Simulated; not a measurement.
Polarisability of neutral neodymium, [Xe] 4f4 6s2, at imaginary frequency. Calculated with a radial shooting solver on a logarithmic mesh with Libxc functionals: scalar-relativistic Kohn-Sham, PBE, spin-polarised, spherical densities, finite nucleus; open shells are filled with parallel spins first (spin-orbit coupling, left out, can overturn this in heavy ions); Fermi nuclear charge, rms radius 4.9123 fm. Response by self-consistent Sternheimer equations with the Hartree and adiabatic LDA kernel, the relativistic mass of each level held fixed and spin-orbit coupling left out.

w (hartree),alpha1(iw) (bohr^3)
0.00266,200.2
0.0143,196.6
0.0360,179.2
0.0697,140.2
0.118,92.15
0.186,54.41
0.280,31.57
0.413,18.97
0.605,11.87
0.892,7.467
1.35,4.459
2.12,2.404
3.59,1.122
6.94,0.4114
17.5,0.08999

Static values: alpha1 = 200.3 bohr^3 (29.69 angstrom^3; uncoupled 443.2). C6 = 3387, triple-dipole C9 = 488600 atomic units. One-pole (London) frequency 4 C6 / (3 alpha1^2) = 0.113 hartree, against 0.094 for minus the highest occupied eigenvalue. Recommended static value: 208 bohr^3 (Schwerdtfeger and Nagle, 2023 table).

The calculation behind this took 3.2 s of wall time on one thread (processor not recorded).
